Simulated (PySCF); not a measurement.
The multiplicity was assumed; other spin states weren't computed. The geometry has Oh symmetry (within 0.05 Å) and had no frequency check at the DFT level, so a distortion to lower symmetry isn't ruled out.

Delta-SCF ions had no search for a lower state. Excitations are Tamm–Dancoff values on a coarser integration grid. The basis has no diffuse functions, so Rydberg states are missing or too high.

## Al8O12 (charge 0, multiplicity 1)

These are CAM-B3LYP-D3(BJ)/def2-SVP // PBE0-D3(BJ)/def2-SVP in PySCF values and carry that method's errors.

The HOMO is -9.30 eV and the dipole moment is 0.00 D. The LUMO is -1.51 eV and the HOMO–LUMO gap is 7.79 eV. The S1 excitation (TDA) is 4.83 eV and the S1 oscillator strength comes out as 0.000. The T1 excitation (TDA) comes out as 4.66 eV and the S1–T1 gap (TDA) comes out as 0.17 eV. The vertical ionisation energy (Delta-SCF) is 9.95 eV and the vertical electron affinity (Delta-SCF) is 0.97 eV. The total energy comes out as -2841.9799 Ha and the cost is very roughly 80 core-minutes.

```xyz
20

Al     1.5092     1.5073     1.5091
Al     1.5078     1.5095    -1.5082
Al     1.5090    -1.5099     1.5067
Al     1.5077    -1.5077    -1.5102
Al    -1.5075     1.5075     1.5105
Al    -1.5087     1.5098    -1.5070
Al    -1.5081    -1.5094     1.5081
Al    -1.5094    -1.5072    -1.5090
O     -2.0729    -2.0719    -0.0006
O     -2.0732     0.0018    -2.0720
O     -2.0715    -0.0012     2.0738
O     -2.0716     2.0724     0.0024
O     -0.0012    -2.0711    -2.0739
O      0.0006    -2.0741     2.0709
O     -0.0006     2.0743    -2.0717
O      0.0012     2.0711     2.0747
O      2.0724    -2.0730    -0.0024
O      2.0714     0.0012    -2.0733
O      2.0733    -0.0018     2.0715
O      2.0722     2.0723     0.0006
```
